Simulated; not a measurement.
Species: C$_{3}$H$_{9}$Ga, SMILES `[CH3][Ga]([CH3])[CH3]` (charge 0, multiplicity 1), formula C₃H₉Ga.

Question: How many basis functions does the program with frozen-core CCSD(T)/cc-pVTZ // PBE0-D3(BJ)/def2-SVP use, how many core orbitals are frozen, and how many electrons are correlated?

Answer: 259 basis functions and 12 frozen orbitals, which leaves 34 correlated electrons (filled d shells below the valence shell are correlated). Core time is of the order of minutes.
